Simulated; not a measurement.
Species: Hs II. Configuration: [Rn] 5f14 6d5 7s2. Calculated with a radial shooting solver on a logarithmic mesh with Libxc functionals: scalar-relativistic Kohn-Sham, BLYP, spin-polarised, spherical densities, finite nucleus; open shells are filled with parallel spins first (spin-orbit coupling, left out, can overturn this in heavy ions); Fermi nuclear charge, rms radius 5.97 fm (estimated from 0.836 A^(1/3) + 0.57 fm).

Normalised radial functions P(r) = r R(r), r in bohr:

```
   r/bohr * 7s up, o 7s down (the largest magnitude, 0.729, reaches the edge; | marks zero, & curves that meet)
 0.001187                             | &
 0.001382                             | &
 0.001622                             | &
 0.001888                             | &
 0.002216                             | &
 0.002579                             | &
 0.003027                             | &
 0.003524                             | &
 0.004135                             | &
 0.004814                             | &
 0.005649                             | &
 0.006576                             | &
 0.007717                             |&
 0.008984                             |&
  0.01054                             &
  0.01227                             &
   0.0144                            &|
  0.01677                           & |
  0.01968                          &  |
  0.02291                          &  |
  0.02688                          &  |
   0.0313                          &  |
  0.03673                           & |
  0.04275                            &|
  0.05017                             |&
  0.05841                             | &
  0.06854                             |   &
   0.0798                             |    &
  0.09364                             |   &
    0.109                             | o*
   0.1279                            &|
   0.1489                         &   |
   0.1748                       &     |
   0.2035                       &     |
   0.2388                         *o  |
    0.278                             |&
   0.3262                             |     &
   0.3797                             |       o*
   0.4456                             |      o*
   0.5188                             |  &
   0.6088                        &    |
   0.7087                  &          |
   0.8317               *o            |
   0.9682                  &          |
    1.136                         &   |
    1.323                             |    o*
    1.552                             |              o*
    1.807                             |                     o*
    2.121                             |                         o*
    2.469                             |                         o*
    2.897                             |                      &
    3.373                             |                 *o
    3.958                             |           *o
    4.608                             |      * o
    5.407                             |   *o
    6.295                             | &
    7.387                             |&
      8.6                             &
```

7s up: eigenvalue -16.252 eV, 6 radial nodes at r = 0.0111, 0.0479, 0.124, 0.269, 0.550, 1.21 bohr, <r> = 2.57 bohr, 90 % of the charge inside 3.72 bohr. 7s down: eigenvalue -14.424 eV, 6 radial nodes at r = 0.0111, 0.0479, 0.124, 0.269, 0.550, 1.21 bohr, <r> = 2.68 bohr, 90 % of the charge inside 3.90 bohr.

Time and hardware: the run behind this took 0.46 s of wall time on one thread (processor not recorded).
